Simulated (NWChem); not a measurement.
```tsv
	SMILES	formula	geometry optimised at
A	OB	BH3O	PBE0/def2-SVP
B	[O]=[Hf]=[O]	HfO2	PBE0/def2-SVP
C	O=[Si]=O	SiO2	PBE0/def2-SVP
D	[OH][AlH2]	AlH3O	PBE0/def2-SVP
```

### Question
Rank by vertical ionisation energy (ΔSCF), lowest first, as NWChem gives it at PBE/def2-SVP; def2 core potentials past Kr.

### Answer
B (8.81 eV), D (10.38 eV), A (11.31 eV), C (12.06 eV)
